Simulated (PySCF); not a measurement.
Job file and geometry (Å, from GFN2-xTB) of an NMR shielding run on `FB(F)B1CCC[C@H](Br)C1`, C$_{5}$H$_{9}$B$_{2}$BrF$_{2}$, GIAO PBE0/pcSseg-1 NMR shielding, non-relativistic, gas phase in PySCF; density fitting, a coarse starting grid and PySCF grid level 2 are the driver's defaults:

```
$ OMP_NUM_THREADS=1 python probes_run.py task.json out

{"job": {"kind": "nmr", "xc": "PBE0", "basis": "pcSseg-1"}, "charge": 0, "multiplicity": 1}
F      3.400795     1.379258    -0.698737
B      2.732478     0.850065     0.318423
F      3.486642     0.772674     1.406161
B      1.141246     0.329852     0.224349
C      0.778805    -1.104150    -0.324514
C     -0.642494    -1.596177    -0.028315
C     -1.669998    -0.482463    -0.218220
C     -1.394899     0.630538     0.776142
Br    -2.865110     1.966791     0.693397
C     -0.060323     1.314656     0.528850
H      0.897705    -1.018335    -1.412655
H      1.495102    -1.872565    -0.026480
H     -0.691608    -1.953809     1.002717
H     -0.893836    -2.435790    -0.679301
H     -1.611029    -0.089772    -1.236011
H     -2.675786    -0.879679    -0.066056
H     -1.444854     0.245786     1.797038
H      0.148913     2.016620     1.339522
H     -0.141554     1.935750    -0.373442
```

Q: Write the output of this run.

A: 
```
coarse grid: 76440 points
cycle   1  E = -3018.4101215291  dE = -7.294e-02  |g| = 9.572e-01  |ddm| = 4.067e+00
cycle   2  E = -3018.3559823028  dE =  5.414e-02  |g| = 9.980e-01  |ddm| = 9.759e-01
cycle   3  E = -3018.5031650225  dE = -1.472e-01  |g| = 1.934e-01  |ddm| = 6.405e-01
cycle   4  E = -3018.5083288177  dE = -5.164e-03  |g| = 3.900e-02  |ddm| = 1.153e-01
cycle   5  E = -3018.5085509151  dE = -2.221e-04  |g| = 1.141e-02  |ddm| = 3.338e-02
cycle   6  E = -3018.5085810162  dE = -3.010e-05  |g| = 1.492e-03  |ddm| = 1.123e-02
cycle   7  E = -3018.5085813134  dE = -2.972e-07  |g| = 7.141e-04  |ddm| = 1.877e-03
final grid: 163088 points
cycle   8  E = -3018.5085121131  dE =  7.970e-09  |g| = 9.812e-04  |ddm| = 2.905e-03
cycle   9  E = -3018.5085118713  dE =  2.417e-07  |g| = 1.420e-03  |ddm| = 2.222e-03
cycle  10  E = -3018.5085123283  dE = -4.569e-07  |g| = 1.185e-04  |ddm| = 1.350e-03
cycle  11  E = -3018.5085123316  dE = -3.358e-09  |g| = 1.202e-05  |ddm| = 1.057e-04
cycle  12  E = -3018.5085123317  dE = -3.001e-11  |g| = 5.282e-06  |ddm| = 2.306e-05
converged SCF energy = -3018.5085123317

GIAO shielding tensors (ppm)
atom      isotropic    diamagn.    paramagn.     s11        s22        s33       span
  0 F      215.314     466.525    -251.211     21.783    266.744    357.417    335.634
  1 B       69.662     193.557    -123.895     32.498     83.473     93.016     60.519
  2 F      219.258     465.580    -246.322     26.043    268.617    363.114    337.072
  3 B        7.875     192.386    -184.511    -64.489    -38.255    126.368    190.856
  4 C      155.585     251.271     -95.686    127.423    153.917    185.415     57.991
  5 C      157.722     246.960     -89.239    148.511    154.178    170.476     21.965
  6 C      143.680     247.837    -104.157    132.256    137.079    161.706     29.449
  7 C      119.083     243.772    -124.688     76.468    118.208    162.575     86.107
  8 Br    2000.549    3122.160   -1121.610   1333.488   1694.601   2973.558   1640.070
  9 C      139.629     251.180    -111.552    106.166    150.875    161.844     55.678
 10 H       30.709      30.596       0.113     26.025     29.462     36.640     10.615
 11 H       29.568      30.142      -0.574     24.651     28.701     35.351     10.700
 12 H       30.157      30.799      -0.642     25.908     29.325     35.238      9.330
 13 H       29.663      29.742      -0.079     24.050     28.253     36.686     12.636
 14 H       29.843      30.796      -0.953     25.753     30.825     32.952      7.199
 15 H       29.251      29.894      -0.643     23.311     30.681     33.761     10.449
 16 H       27.441      30.061      -2.620     22.598     27.524     32.201      9.602
 17 H       28.671      30.051      -1.380     23.822     27.952     34.237     10.415
 18 H       29.979      29.978       0.001     25.999     29.705     34.232      8.233
```

Relativistic effects, spin–orbit coupling among them, are left out; they matter for Br and for the light atoms bonded to it.

Size and cost of the density-fitted run: 239 basis functions, 78 s wall time on 1 thread of an Arm Neoverse V1, shared host; peak memory 1.1 GiB.
